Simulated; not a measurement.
Results at the PBE0-D4/def2-TZVP geometry: size of the dipole moment (B3LYP/def2-TZVPP) 1.32 D; HOMO energy (B3LYP/def2-TZVPP) -6.48 eV; HOMO energy (PBE/def2-TZVPP) -5.34 eV.

Each molecule was computed in one conformer, which needn't be the lowest.

Q: Which molecule gave them?
A. `CNC([SiH3])S`
B. `Cl[SiH]1N[SiH2]1`
C. `C[SiH](N)[GaH2]`
D. `NC(S)C[SiH3]`

A: A. The others give `NC(S)C[SiH3]`: 2.02, -6.64, -5.58; `C[SiH](N)[GaH2]`: 1.42, -6.74, -5.71; `Cl[SiH]1N[SiH2]1`: 1.67, -7.09, -6.22.

B3LYP here is the variant with VWN-RPA as its local correlation; programs differ in this.

Wall times of runs on species here: PBE0-D4/def2-TZVP vibrational analysis (3 runs), 1.8 to 3.6 min each. They ran on 2 to 4 threads of Arm Neoverse V1 or Arm Neoverse V2 (where recorded). Some shared hosts; development build.
